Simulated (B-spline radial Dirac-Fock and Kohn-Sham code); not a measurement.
## Form factor and incoherent scattering function of Sb²⁴⁺

System: the Sb²⁴⁺ ion, 1s2 2s2 2p6 3s2 3p6 3d9.

The run's input, task.json:

```json
{"items": [{
  "Z": 51,
  "q": 24,
  "cfg": [[1, 0, 2], [2, 0, 2], [2, 1, 6], [3, 0, 2], [3, 1, 6], [3, 2, 9]],
  "A": 121,
  "rrms": 4.6802,
  "do": ["scatter"],
  "s": [0.0, 0.05, 0.06, 0.08, 0.1, 0.12, 0.15, 0.19, 0.23, 0.28, 0.35, 0.43, 0.54, 0.66, 0.82, 1.01, 1.25, 1.54, 1.91, 2.36, 2.91, 3.6, 4.44],
  "pz": [0, 0.1, 0.14, 0.21, 0.3, 0.43, 0.61, 0.88, 1.3, 1.8, 2.6, 3.7, 5.4, 7.7, 11.0, 16.0, 23.0, 33.0, 47.0, 68.0, 97.0],
  "hv_scatter": [2000, 5000, 10000, 17479.3, 20000, 50000, 200000, 500000]
}]}
```

Launch: `python xray_run.py task.json out`

Level of theory: Dirac-Fock densities; a B-spline atomic structure program. f₀ is the Fourier transform of the spherical electron density, S the Waller-Hartree incoherent function, and s = sin θ/λ.

| s (Å⁻¹) | f₀ | S |
| --- | --- | --- |
| 0 | 27.000 | 0.000 |
| 0.05 | 26.964 | 0.031 |
| 0.06 | 26.948 | 0.044 |
| 0.08 | 26.908 | 0.078 |
| 0.1 | 26.856 | 0.122 |
| 0.12 | 26.793 | 0.176 |
| 0.15 | 26.678 | 0.274 |
| 0.19 | 26.486 | 0.436 |
| 0.23 | 26.251 | 0.634 |
| 0.28 | 25.901 | 0.929 |
| 0.35 | 25.310 | 1.422 |
| 0.43 | 24.506 | 2.085 |
| 0.54 | 23.214 | 3.137 |
| 0.66 | 21.623 | 4.408 |
| 0.82 | 19.341 | 6.195 |
| 1.01 | 16.613 | 8.294 |
| 1.25 | 13.469 | 10.723 |
| 1.54 | 10.446 | 13.201 |
| 1.91 | 7.893 | 15.685 |
| 2.36 | 6.208 | 17.944 |
| 2.91 | 5.132 | 19.973 |
| 3.6 | 4.172 | 21.809 |
| 4.44 | 3.148 | 23.320 |

f₀ starts at the number of electrons, 27, and has fallen to half at s ≈ 1.25 Å⁻¹. The sum of ⟨r²⟩ over the electrons is 1.959 bohr².

Values without a named source are computed, but for edge energies of neutral atoms, which are taken from tables.
